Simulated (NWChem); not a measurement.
```tsv
	SMILES	formula	geometry optimised at
A	[Cl][InH2]	InH2Cl	PBE0/def2-SVP
B	C[O][InH][Cl]	CH4ClInO	PBE0/def2-SVP
C	CBF	CH4BF	PBE0/def2-SVP
D	[F][Sc]([F])[Cl]	ScClF2	PBE0/def2-SVP
```

Rank by dipole moment, lowest first, as NWChem gives it at OLYP/def2-SVP; def2 core potentials past Kr. Flexible species stand in one conformer each, which need not be the lowest.

D (0.84 D), C (1.16 D), A (2.64 D), B (3.04 D)
